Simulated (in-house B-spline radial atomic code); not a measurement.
Inner-shell binding energies (edges) and X-ray emission energies of free atoms and ions, as differences of relaxed hole-state energies with first-order Breit, QED and recoil terms, without correlation or multiplet splittings, in NIST's listed ground configurations. For neutral atoms such line energies lie within some 1 to 5 eV of tabulated X-ray lines (up to 20 eV for the heaviest). K = 1s, L1 = 2s, M5 = 3d5/2, N7 = 4f7/2. A dash marks a subshell that is part filled or wasn't run, or a line left out. Computed with an all-electron radial atomic-structure program (B-spline basis): Dirac-Hartree-Fock, average of the configuration, finite nuclei.

```tsv
ion	configuration	K edge (eV)	L1 edge (eV)	M5 edge (eV)	M5-N7 (eV)
At	[Xe] 4f14 5d10 6s2 6p5	95726.5	17495.2	2789.68	2582.77
Rn+	[Xe] 4f14 5d10 6s2 6p5	98408.3	18071.6	2903.29	2663.49
Fr2+	[Xe] 4f14 5d10 6s2 6p5	101148	18664.2	3020.66	2745.49
Ra3+	[Xe] 4f14 5d10 6s2 6p5	103943	19272.5	3141.58	2828.76
```

Time and hardware: 20 timed runs behind this needed 1.3 to 2.1 s of wall time each (median 1.7 s), on one thread (processor not recorded).
